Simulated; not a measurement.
The same ligand exchange along the group F, Cl, Br, I.

Isolated molecules relaxed with PBE0-D4/def2-TZVP; ΔE leaves out vibrations. CBS: MP2 limit from def2 TZ/QZ plus the TZ coupled-cluster correction, frozen cores. This one scheme is used for every species. Functionals use def2-TZVPP. Elements past krypton have def2 core potentials. For Br, I, In outer-core shells are correlated without core-valence functions, which leaves a few kJ/mol of doubt a bond. Scalar relativity is left out up to krypton. Each species was taken in one conformer, which may not be the lowest.

```json
{"reaction": "`[F][InH2]` + `CC(C)(C)N` → `CC(C)(C)[NH][InH2]` + H–F", "B2PLYP (kcal/mol)": "15.2"}
{"reaction": "`[Cl][InH2]` + `CC(C)(C)N` → `CC(C)(C)[NH][InH2]` + HCl", "B2PLYP (kcal/mol)": "27.2"}
{"reaction": "`[Br][InH2]` + `CC(C)(C)N` → `CC(C)(C)[NH][InH2]` + HBr", "B2PLYP (kcal/mol)": "31.2"}
{"reaction": "`[InH2][I]` + `CC(C)(C)N` → `CC(C)(C)[NH][InH2]` + HI", "B2PLYP (kcal/mol)": "33.0"}
```

Task: Give the CCSD(T)/CBS values in the same order. (Estimate.)

Result: The calculation gave: 11.2, 24.6, 29.0, 31.7 kcal/mol.

Largest T1 diagnostic: 0.016, for `[F][InH2]`.

Wall times of runs on species here: PBE0-D4/def2-TZVP vibrational analysis (9 runs), 1.2 s to 5.1 min each. They ran on 2 to 4 threads of various AMD EPYC, Arm Neoverse and Intel Xeon processors (where recorded). Some shared hosts; development build.
